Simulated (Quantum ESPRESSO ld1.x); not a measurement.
The numbers below are computed, except where a source is named.
All-electron atom: the astatine ion At0.9+ in [Ar] 3d10 4s(up 1, down 0.1) 4p6 4d10 4f14 5s2 5p6 5d10 6s2 6p5 (fractional occupations, a model configuration). Level of theory: scalar-relativistic Kohn-Sham, LDA (Slater exchange, VWN5 correlation), spin-polarised, spherical densities, point nucleus; open shells are filled with parallel spins first (ld1.x of Quantum ESPRESSO 7.5).

Normalised radial functions P(r) = r R(r), r in bohr:

```
   r/bohr * 6p up (the largest magnitude, 0.691, reaches the edge; | marks zero)
0.0008002                             *
 0.001252                             *
  0.00196                             *
 0.003093                             *
 0.004841                             |*
 0.007638                             |*
  0.01195                             | *
  0.01886                             |   *
  0.02952                             |    *
  0.04621                             |   *
   0.0729                            *|
   0.1141                      *      |
     0.18                            *|
   0.2818                             |        *
   0.4446                             *
   0.6958              *              |
    1.089                             | *
    1.718                             |                          *
    2.689                             |                        *
    4.243                             |        *
    6.642                             |*
```

6p up: eigenvalue -15.353 eV, 4 radial nodes at r = 0.0660, 0.189, 0.442, 1.05 bohr, <r> = 2.37 bohr, 90 % of the charge inside 3.48 bohr.

Run time: the calculation behind this took 0.97 s of wall time on one thread (processor not recorded).
